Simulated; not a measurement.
Exchange energies: the exact (Fock) value of the Kohn-Sham orbitals and density-functional approximations, in hartree. Species: Li [He] 2s1; Yb+ [Xe] 4f14 6s1. All-electron calculation, non-relativistic Kohn-Sham, LDA (Slater exchange, Perdew-Wang correlation), spin-polarised, spherical densities, point nucleus. Program: a radial shooting solver on a logarithmic mesh with Libxc functionals. Every spin shell is full or empty, so the densities are truly spherical. Functionals are evaluated on that one density, not self-consistently.

| functional | Li | Yb+ |
|---|---|---|
| exact | -1.75072 | -275.625 |
| LDA | -1.5143 | -265.18 |
| PBEsol | -1.6540 | -271.13 |
| RPBE | -1.7612 | -275.79 |
| PW86 | -1.7629 | -275.48 |
| OPTX | -1.7517 | -281.15 |
| SOGGA | -1.6508 | -271.10 |
| B86b | -1.7475 | -276.43 |
| G96 | -1.7515 | -277.64 |
| EV93 | -1.8359 | -275.09 |
| SCAN | -1.7534 | -276.43 |
| r2SCAN | -1.7530 | -275.76 |
| MS2 | -1.7615 | -274.52 |
| Tao-Mo | -1.7618 | -274.05 |
| TASK | -1.7376 | -270.74 |

Of two timed runs behind this, the shorter took 0.12 s of wall time and the longer 0.42 s, on one thread (processor not recorded).
